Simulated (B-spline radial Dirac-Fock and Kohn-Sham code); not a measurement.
# Magnetic form factor of the 4d shell of U⁴⁹⁺

System: the U⁴⁹⁺ ion, configuration [Kr] 4d7.

Level of theory: Dirac-Fock densities; an atomic code on a B-spline grid. ⟨j_K⟩ is the integral of the 4d radial density with the spherical Bessel function j_K(4πsr), s = sin θ/λ.

```csv
s (Å⁻¹),⟨j0⟩,⟨j2⟩,⟨j4⟩
0,1.0000,0.0000,0.0000
0.05,0.9979,0.0008,0.0000
0.1,0.9917,0.0033,0.0000
0.15,0.9815,0.0074,0.0000
0.2,0.9673,0.0130,0.0001
0.25,0.9494,0.0201,0.0001
0.3,0.9278,0.0285,0.0003
0.35,0.9029,0.0381,0.0005
0.4,0.8749,0.0488,0.0009
0.45,0.8440,0.0604,0.0014
0.5,0.8107,0.0728,0.0021
0.6,0.7377,0.0990,0.0042
0.7,0.6589,0.1260,0.0074
0.8,0.5769,0.1523,0.0119
0.9,0.4945,0.1766,0.0177
1,0.4143,0.1976,0.0250
1.1,0.3383,0.2146,0.0335
1.2,0.2684,0.2268,0.0431
1.4,0.1514,0.2361,0.0646
1.6,0.0683,0.2259,0.0865
```

Radial moments of the shell: ⟨r²⟩ = 0.1124, ⟨r⁴⟩ = 0.01848, ⟨r⁶⟩ = 0.003988 in powers of bohr.

Values without a named source are computed, but for edge energies of neutral atoms, which are taken from tables.
